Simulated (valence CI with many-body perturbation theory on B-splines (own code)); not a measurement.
# Missing levels of Ts XXXVII

Level of theory: configuration interaction combined with many-body perturbation theory (CI+MBPT): three valence electrons over a frozen Dirac-Fock core [Xe] 4f14 5d10, radial functions for each j: 8 s, 8 p, 9 d, 9 f, 6 g, 3 h, 2 i, with the one-electron correlation potential Σ1 (screened to all orders), the two-electron term Σ2, the three-electron term Σ3, Breit, model QED; selected single and double excitations, second order for the rest (own B-spline code, finite nucleus).

The last digits are not significant, and no measured levels were compared; by estimate large intervals hold to a few tenths of a per cent, small ones and those within an open d or f shell to about a per cent. The start configuration was taken from a lighter ion of the sequence.

| Level | E (eV) |
| --- | --- |
| (5f5/2^3) J=9/2 | 0.000 |
| (5f5/2^3) J=3/2 | 3.675 |
| (5f5/2^3) J=5/2 | 6.187 |
| (5f5/2^2 5f7/2) J=11/2 [a] | ? |
| (5f5/2^2 5f7/2) J=9/2 [a] | 13.122 |
| (5f5/2^2 5f7/2) J=5/2 [a] | 14.432 |
| (5f5/2^2 5f7/2) J=3/2 [a] | 14.518 |
| (5f5/2^2 5f7/2) J=13/2 | 14.621 |
| (5f5/2^2 5f7/2) J=7/2 [a] | ? |
| (5f5/2^2 5f7/2) J=7/2 [b] | 16.381 |
| (5f5/2^2 5f7/2) J=15/2 | ? |
| (5f5/2^2 5f7/2) J=5/2 [b] | 17.391 |
| (5f5/2^2 5f7/2) J=1/2 | ? |
| (5f5/2^2 5f7/2) J=3/2 [b] | 17.496 |
| (5f5/2^2 5f7/2) J=11/2 [b] | 17.816 |
| (5f5/2^2 5f7/2) J=9/2 [b] | ? |
| (5f5/2 5f7/2^2) J=13/2 [a] | 23.874 |
| (5f5/2^2 5f7/2) J=7/2 [c] | 24.735 |
| (5f5/2 5f7/2^2) J=9/2 [a] | 25.825 |
| (5f5/2 5f7/2^2) J=15/2 | ? |

Levels are named by their leading jj configuration (3d3/2^4 stands for four electrons in 3d with j = 3/2), which in mixed levels can hold well under half, so a name can repeat and another be missing. Letters in brackets count levels of one name in rising energy.

The levels stand in rising order. What does the calculation give for the missing energies?

(5f5/2^2 5f7/2) J=11/2 [a] 11.129; (5f5/2^2 5f7/2) J=7/2 [a] 14.760; (5f5/2^2 5f7/2) J=15/2 16.477; (5f5/2^2 5f7/2) J=1/2 17.480; (5f5/2^2 5f7/2) J=9/2 [b] 19.208; (5f5/2 5f7/2^2) J=15/2 26.471.

The run behind this took 2.7 min of wall time on one thread of Arm Neoverse V1. The host was shared with other jobs.
